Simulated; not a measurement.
One start relaxed at several levels (unnamed code in def2-TZVP with def2 ECPs; correlated levels with the program's default frozen cores; r2SCANh unrestricted, CAM-B3LYP unrestricted, MP2 restricted, CCSD(T) restricted): RbF, multiplicity 1.

```xyz
2

Rb    -0.5925    -0.4722    -0.8074
F      0.5925     0.4722     0.8074
```
Charge 0, spin multiplicity 1.

MP2 started from a stationary point reached with r2SCANh/def2-TZVP with def2 ECPs; CCSD(T) started from a stationary point reached with r2SCANh/def2-TZVP with def2 ECPs. Bonds are judged by distance (1.2 times the sum of covalent radii, 1.32 for bridging hydrogen, 1.5 where pieces are held stiffly; atoms across a flat four-ring of two O, N, S or halogen bridges, and doubly bridged s-block atoms, are not joined).

| level | first stationary point | lowering from it (kcal/mol) | final structure | point group | F–Rb bonds (Å) | lowest mode (cm⁻¹) | rough cost (core-s, shared machine) |
|---|---|---|---|---|---|---|---|
| r2SCANh | minimum | 0.0 | same bonds | C∞v | 2.344 | 371 | 40 |
| CAM-B3LYP | minimum | 0.0 | same bonds | C∞v | 2.345 | 372 | 30 |
| MP2 | minimum | 0.0 | same bonds | C∞v | 2.361 | 366 | 20 (from a pre-relaxed start) |
| CCSD(T) | minimum | 0.0 | same bonds | C∞v | [?] | [?] | 200 (from a pre-relaxed start) |

Estimate the withheld CCSD(T) entries.


- CCSD(T), F–Rb bonds (Å): 2.359
- CCSD(T), lowest mode (cm⁻¹): 368

No other multiplicity that converged ends lower. Spin–orbit coupling is left out, which matters for heavy atoms.
r2SCANh, CAM-B3LYP: At the end point <S²> = 0.00.
CCSD(T): Frozen orbitals beyond the core potentials: 1.
